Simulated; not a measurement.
Results of a calculation; reference values are marked as such.
All-electron atom: the molybdenum ion Mo4+ in [Kr] 4d2 (the NIST ground configuration). Level of theory: Dirac Kohn-Sham, PBEsol, spin-unpolarised, spherical densities, finite nucleus; open shells are shared between the two j in proportion to 2j + 1; Fermi nuclear charge, rms radius 4.4091 fm (a radial shooting solver on a logarithmic mesh with Libxc functionals).

Normalised radial functions P(r) = r R(r) (large component), r in bohr:

r,4p1/2,5s1/2
0.003701,0.0072,0.0485
0.004936,0.0114,0.0603
0.006531,0.0179,0.0730
0.008711,0.0284,0.0865
0.01153,0.0443,0.0981
0.01525,0.0684,0.1050
0.02034,0.1048,0.1025
0.02691,0.1540,0.0848
0.03561,0.2164,0.0466
0.0475,0.2873,-0.0158
0.06284,0.3436,-0.0907
0.08315,0.3532,-0.1558
0.1109,0.2685,-0.1723
0.1467,0.0645,-0.1018
0.1957,-0.2384,0.0574
0.259,-0.4972,0.2200
0.3426,-0.5351,0.2596
0.457,-0.2203,0.0832
0.6046,0.3405,-0.2209
0.8,0.8626,-0.4173
1.067,1.0523,-0.2758
1.412,0.8412,0.1721
1.868,0.4598,0.6196
2.491,0.1587,0.7448
3.297,0.0335,0.5184
4.397,0.0033,0.2041
5.818,0.0001,0.0434
7.697,0.0000,0.0042

4p1/2: eigenvalue -86.427 eV, 2 radial nodes at r = 0.157, 0.514 bohr, <r> = 1.18 bohr, 90 % of the charge inside 1.73 bohr. 5s1/2 (empty): eigenvalue -36.388 eV, 4 radial nodes at r = 0.0445, 0.178, 0.496, 1.28 bohr, <r> = 2.52 bohr, 90 % of the charge inside 3.57 bohr.

Timing: the run behind this took 0.11 s of wall time on one thread (processor not recorded).
